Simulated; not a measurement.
Values are calculated unless marked as measured or tabulated.
Species: the thorium ion Th0.125+. Configuration: [Rn] 6d1.875 7s2 (fractional occupations, a model configuration).

Level of theory: Dirac Kohn-Sham, PBE, spin-unpolarised, spherical densities, finite nucleus; open shells are shared between the two j in proportion to 2j + 1; Fermi nuclear charge, rms radius 5.7848 fm (a radial shooting solver on a logarithmic mesh with Libxc functionals).

Energy parts (eV):
part                       energy
total                  -721703.14
kinetic                 872722.37
electron-nucleus      -1852017.93
Hartree                 270090.10
exchange-correlation    -12497.69

Orbitals (lengths in bohr, moments of r in powers of bohr):
orbital	occ.	eigenvalue (eV)	<r>	<r^2>	<r^4>
1s1/2	2	-109665.1	0.01411	0.0002787	2.205e-07
2s1/2	2	-20315.98	0.05847	0.004121	0.00003025
2p1/2	2	-19593.99	0.04746	0.002849	0.00001738
2p3/2	4	-16161.44	0.05741	0.004017	0.00003171
3s1/2	2	-5091.466	0.1521	0.02664	0.001078
3p1/2	2	-4759.400	0.1430	0.02397	0.0009164
3p3/2	4	-3973.266	0.1610	0.03013	0.001421
3d3/2	4	-3436.386	0.1390	0.02268	0.0009056
3d5/2	6	-3275.030	0.1443	0.02432	0.001028
4s1/2	2	-1280.354	0.3316	0.1243	0.02218
4p1/2	2	-1131.007	0.3303	0.1243	0.02270
4p3/2	4	-928.4141	0.3663	0.1525	0.03397
4d3/2	4	-687.4908	0.3643	0.1530	0.03627
4d5/2	6	-650.0081	0.3752	0.1621	0.04061
4f5/2	6	-334.0407	0.3676	0.1589	0.04570
4f7/2	8	-324.4854	0.3731	0.1635	0.04832
5s1/2	2	-282.3842	0.6984	0.5453	0.4178
5p1/2	2	-225.4237	0.7288	0.5965	0.5092
5p3/2	4	-179.0287	0.8077	0.7322	0.7680
5d3/2	4	-95.3415	0.9136	0.9480	1.363
5d5/2	6	-88.5088	0.9419	1.008	1.542
6s1/2	2	-46.3989	1.538	2.641	9.974
6p1/2	2	-29.9732	1.719	3.319	16.27
6p3/2	4	-22.1396	1.944	4.251	27.01
7s1/2	2	-5.0648	4.021	18.20	503.1
6d3/2	0.75	-4.1416	3.016	10.68	207.1
6d5/2	1.125	-3.6079	3.179	11.90	260.0

The highest occupied level is 6d5/2 at -3.608 eV. Summed over all electrons, <r^2> = 107.2 bohr^2, which gives a Langevin (diamagnetic) susceptibility term of -84.9 x 10^-6 cm^3/mol. The density falls to 0.001 e/bohr^3 at r = 5.42 bohr. The electron density at the nucleus is 5.217e+06 e/bohr^3.

The run behind this needed 0.18 s on one thread (processor not recorded).
